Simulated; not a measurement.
Reaction (hydrogenolysis of a C–Cl bond): `S[Si@H]1O[C@@H]1Cl` + H₂ → `S[SiH]1CO1` + HCl

Gas-phase electronic energies from the program, PBE0-D4/def2-TZVP geometries. CCSD(T)/CBS is the MP2 limit (def2-TZVPP, def2-QZVPP) plus CCSD(T) − MP2 in def2-TZVPP, frozen cores. This one scheme is used for every species. Functionals use def2-TZVPP. B3LYP here is the variant with VWN-RPA as its local correlation; programs differ in this. Each species was taken in one conformer, which may not be the lowest.

```csv
level,ΔE (kcal/mol),difference from CCSD(T)/CBS
revPBE-D4,-13.1,4.1
r2SCAN-D4,-15.4,1.8
B3LYP-D4,-16.2,1.0
ωB97M-V,-17.0,0.2
r2SCAN,-15.7,1.5
CAM-B3LYP,-18.7,-1.5
HF/def2-SVP,-24.1,-6.9
CCSD/def2-SVP,-20.0,-2.8
MP2/CBS(def2),-15.9,1.3
CCSD/CBS(def2),-18.8,-1.6
CCSD(T)/CBS,-17.2,0
```

Largest T1 diagnostic among the species: 0.014.

From BLYP to BHLYP (50 % exact exchange), in def2-TZVPP and without D4, ΔE moves by −3.4 kcal/mol. The D4 term adds +1.9 kcal/mol with B3LYP and +1.0 kcal/mol with PBE0; it sums over pairs of atoms, weighted by their polarisabilities, and B3LYP, whose exchange is more repulsive, gets the larger term. At CCSD(T), def2-SVP lies −1.5 kcal/mol from the extrapolated value and def2-TZVPP −0.7 kcal/mol.

CCSD(T)/CBS has its own doubt, a few kJ/mol and more with outer-core shells, so smaller differences from it don't rank the levels.

Wall-clock times of runs on species here (2 to 8 atoms): CCSD(T)/def2-QZVPP single point (2 runs), 0.15 to 0.95 s each on 2 threads; PBE0-D4/def2-TZVP vibrational analysis (4 runs), 0.15 s to 1.8 min each on 2 to 4 threads. The processor was Arm Neoverse V2 (where recorded). Some hosts were shared, so the times are rough. The program was a development build.
